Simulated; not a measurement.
`CO[SiH2]S` and `CO[SiH](O)S` differ in one atom or group.

PBE0-D4/def2-TZVP geometries, multiplicity 1. Each molecule was computed in one conformer, which needn't be the lowest.

| property | `CO[SiH2]S` |
| --- | --- |
| size of the dipole moment (B3LYP/def2-TZVPP) / D | 1.91 |
| size of the dipole moment (PBE/def2-TZVPP) / D | 1.80 |
| size of the dipole moment (ωB97M-V/def2-TZVPP) / D | 1.93 |
| HOMO–LUMO gap (PBE/def2-TZVPP) / eV | 5.89 |
| HOMO energy (PBE/def2-TZVPP) / eV | -6.41 |
| LUMO energy (ωB97M-V/def2-TZVPP) / eV | 2.14 |

(1) Give the same properties after the change, and the shifts. (An estimate is asked.)

Answers

(1) Computed: 
| property | `CO[SiH](O)S` | shift |
| --- | --- | --- |
| size of the dipole moment (B3LYP/def2-TZVPP) / D | 2.11 | 0.20 |
| size of the dipole moment (PBE/def2-TZVPP) / D | 2.05 | 0.25 |
| size of the dipole moment (ωB97M-V/def2-TZVPP) / D | 2.13 | 0.20 |
| HOMO–LUMO gap (PBE/def2-TZVPP) / eV | 5.90 | 0.01 |
| HOMO energy (PBE/def2-TZVPP) / eV | -6.37 | 0.04 |
| LUMO energy (ωB97M-V/def2-TZVPP) / eV | 2.26 | 0.12 |

Dipoles are sizes alone; their direction can turn.

B3LYP here is the variant with VWN-RPA as its local correlation; programs differ in this.

Positive LUMOs are unbound, so they and the gaps depend on the basis.

Wall times of runs on species here (10 to 11 atoms): PBE0-D4/def2-TZVPP single point (2 runs), 3.6 s each on 2 to 4 threads; PBE0-D4/def2-TZVP relaxation (2 runs), 9 s to 2.1 min each on 2 to 4 threads, plus one NVIDIA H100 GPU for one of the runs. They ran on AMD EPYC 7R13 or Arm Neoverse V1. The hosts and some GPUs were shared, so the times are rough. The program was a development build.
